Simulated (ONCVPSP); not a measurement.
Plane-wave convergence, ONCV potential for U

- Element: U
- Generator: ONCVPSP 4.0.1
- Type: optimised norm-conserving Vanderbilt (ONCV)
- Functional: PBE
- Relativity: scalar-relativistic
- Frozen core: [Xe] 4f14 5d10
- Valence charge: 14
- Reference configuration: 5f4 6s2 6p6 7s2
- Partial waves: 6s+7s: rc 2.50 bohr, ncon 4, nbas 7, qcut 5.7 1/bohr, 2 projectors; 6p: rc 3.15 bohr, ncon 3, nbas 8, qcut 3.7 1/bohr, 1 projector; d scattering state at 0.26 Ha: rc 3.35 bohr, ncon 4, nbas 8, qcut 2.8 1/bohr, 2 projectors, debl 1.7 Ha; 5f: rc 1.20 bohr, ncon 3, nbas 8, qcut 9.8 1/bohr, 2 projectors, debl 1.7 Ha
- Local potential: polynomial inside 0.95 bohr (lpopt 3, dvloc0 0 Ha)
- Core correction: Teter function fitted to the true core (icmod 2), fcfact 0.35

In the d channel the program set the typed energies aside and used 0.050, 1.750 Ha.

Q: For each optimised wave give the share of its norm inside rc, the residual kinetic energy above qcut (Ha) and the cutoffs (Ha) for errors of 10, 1, 0.1 and 0.01 mHa per electron.

A:

| wave | norm inside rc | residual KE | 10 mHa | 1 mHa | 0.1 mHa | 0.01 mHa |
| --- | --- | --- | --- | --- | --- | --- |
| 6s | 0.969 | 1.6e-07 | 7.2 | 9.8 | 11.8 | 13.4 |
| 7s | 0.084 | 2.2e-07 | 5.7 | 9.2 | 11.7 | 13.6 |
| 6p | 0.964 | 1.9e-06 | 3.5 | 4.7 | 5.5 | 6.6 |
| d projector 1 | 0.084 | 2.5e-04 | 2.0 | 3.3 | 5.3 | 18.5 |
| d projector 2 | 0.209 | 1.8e-02 | 4.2 | 7.5 | 21.1 | 26.1 |
| 5f | 0.368 | 7.8e-04 | 38.6 | 47.6 | 187.2 | not reached |
| f projector 2 | 0.147 | 8.8e-04 | 39.1 | 47.8 | 75.5 | 195.7 |

The occupied waves need 48 Ha and 187 Ha for 1 and 0.1 mHa. Note: ghosts flagged at negative energy: s at -296.2 eV, p at -148.0 eV, d at -417.2 eV; no localised positive-energy state flagged. A true bound ghost makes a file unfit for plane-wave use. 4 of 4 tests not solved or not reliable.

The ONCVPSP run behind this needed 4.5 s (wall time) on one thread (processor not recorded).
